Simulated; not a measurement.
Values are calculated unless marked as measured or tabulated.
Lr50+, configuration [Kr] 4d10 4f7 (the NIST ground configuration).

Level of theory: Dirac Kohn-Sham, PBE, spin-unpolarised, spherical densities, finite nucleus; open shells fill j = l - 1/2 first; Fermi nuclear charge, rms radius 5.95 fm (estimated from 0.836 A^(1/3) + 0.57 fm) (a radial shooting solver on a logarithmic mesh with Libxc functionals).

Energy parts (eV):
| part | energy |
|---|---|
| total | -982192.92 |
| kinetic | 1304840.15 |
| electron-nucleus | -2499679.96 |
| Hartree | 226211.60 |
| exchange-correlation | -13564.70 |

Orbitals (lengths in bohr, moments of r in powers of bohr; <r^-3> diverges for s and p1/2; r(90%) holds 90 % of the orbital's charge):
[
 {"orbital": "1s1/2", "occ.": "2", "eigenvalue (eV)": "-155550.1", "r(90%)": "0.0215", "<r>": "0.01143", "<r^-3>": "-"},
 {"orbital": "2s1/2", "occ.": "2", "eigenvalue (eV)": "-32218.97", "r(90%)": "0.0752", "<r>": "0.04703", "<r^-3>": "-"},
 {"orbital": "2p1/2", "occ.": "2", "eigenvalue (eV)": "-31325.33", "r(90%)": "0.0643", "<r>": "0.03731", "<r^-3>": "-"},
 {"orbital": "2p3/2", "occ.": "4", "eigenvalue (eV)": "-24490.22", "r(90%)": "0.0800", "<r>": "0.04916", "<r^-3>": "53750"},
 {"orbital": "3s1/2", "occ.": "2", "eigenvalue (eV)": "-10056.95", "r(90%)": "0.182", "<r>": "0.1229", "<r^-3>": "-"},
 {"orbital": "3p1/2", "occ.": "2", "eigenvalue (eV)": "-9638.373", "r(90%)": "0.174", "<r>": "0.1144", "<r^-3>": "-"},
 {"orbital": "3p3/2", "occ.": "4", "eigenvalue (eV)": "-8001.499", "r(90%)": "0.202", "<r>": "0.1351", "<r^-3>": "14210"},
 {"orbital": "3d3/2", "occ.": "4", "eigenvalue (eV)": "-7350.608", "r(90%)": "0.180", "<r>": "0.1157", "<r^-3>": "2555"},
 {"orbital": "3d5/2", "occ.": "6", "eigenvalue (eV)": "-7042.732", "r(90%)": "0.187", "<r>": "0.1216", "<r^-3>": "1826"},
 {"orbital": "4s1/2", "occ.": "2", "eigenvalue (eV)": "-4194.442", "r(90%)": "0.367", "<r>": "0.2568", "<r^-3>": "-"},
 {"orbital": "4p1/2", "occ.": "2", "eigenvalue (eV)": "-3998.600", "r(90%)": "0.364", "<r>": "0.2523", "<r^-3>": "-"},
 {"orbital": "4p3/2", "occ.": "4", "eigenvalue (eV)": "-3503.543", "r(90%)": "0.411", "<r>": "0.2864", "<r^-3>": "4463"},
 {"orbital": "4d3/2", "occ.": "4", "eigenvalue (eV)": "-3199.976", "r(90%)": "0.404", "<r>": "0.2756", "<r^-3>": "792.5"},
 {"orbital": "4d5/2", "occ.": "6", "eigenvalue (eV)": "-3108.952", "r(90%)": "0.416", "<r>": "0.2847", "<r^-3>": "552.9"},
 {"orbital": "4f5/2", "occ.": "6", "eigenvalue (eV)": "-2728.889", "r(90%)": "0.388", "<r>": "0.2591", "<r^-3>": "152.4"},
 {"orbital": "4f7/2", "occ.": "1", "eigenvalue (eV)": "-2700.980", "r(90%)": "0.393", "<r>": "0.2631", "<r^-3>": "141.0"}
]

The highest occupied level is 4f7/2 at -2701.0 eV. The electron density at the nucleus is 1.57e+07 e/bohr^3. For comparison, the ionisation energy in NIST's Atomic Spectra Database is 2670 eV (theoretical). In exact Kohn-Sham theory the highest level is minus the ionisation energy, but local and semilocal functionals leave it too shallow, through self-interaction and a potential that decays too fast; potentials with the right tail come closer. The density falls to 0.001 e/bohr^3 at r = 0.85 bohr.

Beside tabulated values, note that spin-unpolarised runs miss the spin-polarisation part of the exchange energy of open shells.

Time and hardware: the run behind this needed 0.12 s of wall time on one thread (processor not recorded).
